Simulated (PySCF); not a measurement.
Si(Cl)2(GeH3)(OH) (Cl2GeH4OSi), SMILES Cl[Si]([GeH3])(O)Cl. Heavy atoms are numbered as in [OH:1][Si:2]([Cl:3])([Cl:4])[GeH3:5]. Hydrogens are named by the atom that carries them.

Geometry: ωB97X-D3(BJ)/def2-SVP. This is a generated structure with no PubChem entry under its InChIKey; it may be hypothetical. Other conformers were not sampled.

The numbers are results of PySCF with HF/def2-TZVP, not measurements.

ESP charges are fitted to the potential on shells at 1.4 to 2.0 van der Waals radii. Atomic charges (e), one atom of each kind:

```
atom        meta-Löwdin    IAO  ESP fit
----------  -----------  -----  -------
O1 (OH)           -0.80  -0.85    -0.61
Si2                1.09   1.17     0.38
Cl3               -0.34  -0.36    -0.16
Ge5 (GeH3)         0.29   0.37     0.25
H on O1            0.36   0.38     0.45
H on Ge5          -0.09  -0.12    -0.04
```
